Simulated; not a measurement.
Rb3+, configuration [Ar] 3d10 4s1.75 4p4.25 (fractional occupations, a model configuration). Calculated with a radial shooting solver on a logarithmic mesh with Libxc functionals: scalar-relativistic Kohn-Sham, HCTH/407, spin-polarised, spherical densities, finite nucleus; open shells are filled with parallel spins first (spin-orbit coupling, left out, can overturn this in heavy ions); Fermi nuclear charge, rms radius 4.2036 fm.

X-ray form factor f0, the Fourier transform of the density (f0(0) = 34):

sin(theta)/lambda (1/angstrom),f0 (electrons)
0.05,33.608
0.1,32.508
0.15,30.896
0.2,29.016
0.25,27.085
0.3,25.246
0.4,22.057
0.5,19.445
0.6,17.180
0.8,13.279
1,10.290
1.25,7.898
1.5,6.570
2,5.188

Time and hardware: the run behind this took 0.26 s of wall time on one thread (processor not recorded).
